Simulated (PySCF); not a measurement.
# Ions at one geometry of [ThF2]2+

PySCF 2.14.0, RKS PBE0, Th Stuttgart RSC 1997 with ECP60, F def2-SVP; non-relativistic Hamiltonian with scalar-relativistic core potentials where named; density fitting; no spin-orbit coupling; singlets restricted, open shells unrestricted. The geometry is relaxed for charge +2, singlet, vacuum:

```xyz
3

Th    0.0000    0.0000   -0.2959
F     1.6008    0.0000    0.8259
F    -1.6008    0.0000    0.8259
```

Energies count from the relaxed state; an electron taken off or put on is at rest in vacuum. Charges and spins are Mulliken's.

```
                     state  energy (eV)  spin squared  charge on Th1 (e)  spin on Th1 (e)  dipole about the centre of mass (D)
charge +2, singlet, vacuum         0.00          0.00               2.46             0.00                                 4.82
charge +1, doublet, vacuum       -12.32          0.75               1.60             1.02                                 3.94
```

Q: What does the state charge +3, doublet, vacuum give?

A: energy (eV) 26.57, spin squared 0.77, charge on Th1 (e) 2.94, spin on Th1 (e) 0.00, dipole about the centre of mass (D) 2.34.

With an electron taken off (doublet) the charges change, summed by element, by Th +0.48 e, F +0.52 e. The vertical ionisation energy is 26.57 eV, against −ε(HOMO) = 23.86 eV of the relaxed state. The level lies 2.7 eV too high, as is usual for semilocal functionals and global hybrids, which keep a self-interaction error.

With an electron put on (doublet) the charges change, summed by element, by Th -0.85 e, F -0.15 e. The vertical electron affinity is 12.32 eV, against −ε(LUMO) = 14.55 eV of the relaxed state.

Open shells may have lower solutions than those found.

No other spin state of this charge was computed.

Run times: 4 timed runs behind this (inputs of 3 atoms) took 2.5 to 34 s of wall time each, on 2 threads of Arm Neoverse V2. The hosts were shared with other jobs.
